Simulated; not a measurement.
Rn LXI, 26 electrons, occupied as [Ne] 3s2 3p4 3d8 4s2 (not the ground configuration).

All-electron calculation, scalar-relativistic Kohn-Sham, PBE, spin-unpolarised, spherical densities, finite nucleus; Fermi nuclear charge, rms radius 5.6915 fm. Program: a radial shooting solver on a logarithmic mesh with Libxc functionals.

Energy parts (Ry):
part                       energy
total                 -40115.3239
kinetic                46846.7060
electron-nucleus      -92138.3261
Hartree                 5704.0763
exchange-correlation    -527.7801

Orbitals (lengths in bohr, moments of r in powers of bohr):
| orbital | occ. | eigenvalue (Ry) | <r^2> |
|---|---|---|---|
| 1s | 2 | -7545.025 | 0.0003151 |
| 2s | 2 | -1611.311 | 0.004711 |
| 2p | 6 | -1412.304 | 0.004068 |
| 3s | 2 | -590.9180 | 0.02846 |
| 3p | 4 | -533.7021 | 0.02922 |
| 3d | 8 | -483.6992 | 0.02355 |
| 4s | 2 | -298.5554 | 0.1053 |

The highest occupied level is 4s at -4062.1 eV. The density falls to 0.001 e/bohr^3 at r = 0.74 bohr. Summed over all electrons, <r^2> = 0.6072 bohr^2, which gives a Langevin (diamagnetic) susceptibility term of -0.481 x 10^-6 cm^3/mol. The electron density at the nucleus is 4.115e+06 e/bohr^3 (large components only).

Cost: the run behind this took 0.1 s on one thread (processor not recorded).
